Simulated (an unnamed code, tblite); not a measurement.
Removing and adding an electron: W(CH)(OH)3 (CH4O3W). The state is a singlet with charge 0. Geometry: PBE0-D4/def2-SVP. The unnamed code, gas phase; energy differences of separate SCF runs; the oxidised species was run as a doublet alone; the reduced species was run as a doublet alone.

Cartesian coordinates in Å:
```
W -0.121 -0.011 0.350
C 0.448 0.039 -1.299
H 0.804 0.070 -2.331
O -2.000 0.207 0.251
H -2.498 0.319 -0.564
O 0.743 1.425 1.235
H 1.363 2.033 0.820
O 0.392 -1.707 1.020
H 0.869 -2.375 0.518
```

In the def2 sets W takes a core potential; there is no spin–orbit coupling. The xTB rows come from tblite. HOMO above LUMO, or a gap near zero within one spin, warns that the state may not be the lowest or that an electron is smeared out.

Q: Estimate orbital energies and vertical ionisation energies and electron affinities at: GFN1-xTB; GFN2-xTB; PBE-D4/def2-TZVP; r2SCAN-D4/def2-TZVP; r2SCAN-D4/def2-TZVPD; PBE0-D4/def2-TZVP; PBE0-D4/def2-TZVPD.

A: 
```
               level  −HOMO (eV)  vertical IE (eV)  −LUMO (eV)  vertical EA (eV)  HOMO–LUMO gap (eV)  IE − EA (eV)                                                                                                            remarks
            GFN1-xTB       10.35             13.46        5.84              2.91                4.51         10.55                                                                                                                  –
            GFN2-xTB        8.79             12.05        6.77              3.90                2.02          8.15                                                                                                                  –
    PBE-D4/def2-TZVP        5.73              8.97        1.30                 –                4.43             –                                                                                                                  –
 r2SCAN-D4/def2-TZVP        5.97              8.95        1.15                 –                4.81             –                                                                            restricted SCF unstable in HF (singlet)
r2SCAN-D4/def2-TZVPD        6.00                 –        1.24             -0.74                4.76             –  HOMO above zero (-1 doublet), gap within one spin near zero (-1 doublet), restricted SCF unstable in HF (singlet)
   PBE0-D4/def2-TZVP        6.97              9.09        0.45                 –                6.52             –                                                                            restricted SCF unstable in HF (singlet)
  PBE0-D4/def2-TZVPD        7.01                 –        0.60             -0.74                6.42             –                                              HOMO above zero (-1 doublet), restricted SCF unstable in HF (singlet)
```

Run but left out: PBE-D4/def2-TZVPD (charge -1 doublet: an occupied level 0.09 eV above an empty one).   A HOMO above zero means that the electron is unbound at that level or that self-interaction error raises the level; the energy of removing that electron tells which. Raw xTB energy differences between charge states are shifted by several eV; the methods need an empirical correction for them. A negative affinity means that the extra electron isn't bound; its size then hangs on the basis.

Wall-clock times with 9 atoms in the input: PBE-D4/def2-TZVP single point in the unnamed code (2 runs), 0.85 to 6.5 s each on 4 threads; PBE0-D4/def2-TZVP single point in the unnamed code (2 runs), 1.7 to 9.5 s each on 4 threads; r2SCAN-D4/def2-TZVPD single point in the unnamed code (2 runs), 1.9 to 15 s each on 4 threads; PBE0-D4/def2-TZVPD single point in the unnamed code (2 runs), 1.6 to 18 s each on 4 threads; r2SCAN-D4/def2-TZVP single point in the unnamed code (2 runs), 1.4 to 28 s each on 4 threads. They ran on Intel Xeon 6975P-C. The times give a sense of scale, and aren't a controlled comparison. The hosts were shared, and the unnamed code was a development build.
